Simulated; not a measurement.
Consider the silylene loss: `[SiH3]CN[SiH3]` → `NC[SiH3]` + `[SiH2]`.

Program: an electronic-structure code. Geometries: PBE0-D4/def2-TZVP. ΔE: electronic, gas phase. CBS: MP2 limit from def2 TZ/QZ plus the TZ coupled-cluster correction, frozen cores. This one scheme is used for every species. Functionals use def2-TZVPP. One conformer a species, not always the lowest.

`[SiH3]CN[SiH3]`:

Z-matrix (Å, degrees):
```
Si
C 1 1.886
H 1 1.486 2 110.5
H 1 1.488 2 110.8 3 121.6
H 1 1.490 2 108.6 3 -118.9
N 2 1.454 1 110.9 3 65.5
H 2 1.101 1 110.1 3 -168.2
H 2 1.097 1 107.4 3 -53.4
Si 6 1.719 2 122.7 1 -154.7
H 6 1.008 2 114.0 1 51.3
H 9 1.488 6 108.6 2 56.1
H 9 1.495 6 114.6 2 -63.2
H 9 1.486 6 107.4 2 176.1
```

`NC[SiH3]`:

Cartesian coordinates in Å:
```
N -0.679 -1.340 -0.186
C -0.303 -0.008 -0.644
Si 0.539 0.942 0.748
H 0.140 -1.879 0.068
H -1.161 -1.856 -0.910
H -1.213 0.545 -0.904
H 0.336 0.013 -1.541
H 1.696 0.152 1.255
H -0.400 1.183 1.873
H 1.045 2.247 0.240
```

`[SiH2]`:

```xyz
3

Si    0.689    0.067    0.167
H    -0.607    0.650    0.724
H    -0.082   -0.717   -0.891
```

```csv
level,ΔE (kJ/mol)
LDA (SPW92),307.5
PBE-D4,278.6
revPBE-D4,274.9
B2PLYP,277.3
r2SCANh,297.3
MP2/def2-SVP,286.2
SCS-MP2/def2-TZVPP,285.3
CCSD(T)/def2-TZVPP,273.8
```

(1) What does CCSD(T)/CBS give? (Estimate.)

Largest T1 diagnostic among the species: 0.014.

Answers

(1) The calculation gave: +280.5 kJ/mol. The listed levels differ from it by 27.0, -1.9, -5.6, -3.2, 16.8, 5.7, 4.8, -6.7 kJ/mol.

From BLYP to BHLYP (50 % exact exchange), in def2-TZVPP and without D4, ΔE moves by +29.0 kJ/mol. In def2-TZVPP, CCSD(T) changes the Hartree–Fock value by +6.5 kJ/mol (the triples alone add +3.7 kJ/mol) and MP2 changes it by +29.0 kJ/mol.

CCSD(T)/CBS has its own doubt, a few kJ/mol and more with outer-core shells, so smaller differences from it don't rank the levels.

Wall-clock times of runs on species here (3 to 13 atoms): CCSD(T)/def2-SVP single point (3 runs), 0.15 to 4 s each; revPBE-D4/def2-TZVPP single point (3 runs), 0.2 to 1.7 s each; PBE-D4/def2-TZVPP single point (3 runs), 0.3 to 2 s each; PBE0-D4/def2-TZVP relaxation (3 runs), 1.3 to 31 s each; CCSD(T)/def2-TZVPP single point (3 runs), 0.35 to 84 s each; PBE0-D4/def2-TZVP vibrational analysis (3 runs), 0.9 s to 2.1 min each. They ran on 2 to 4 threads of Arm Neoverse V2 or Intel Xeon Platinum 8488C (where recorded). Some hosts were shared, so the times are rough. The program was a development build.
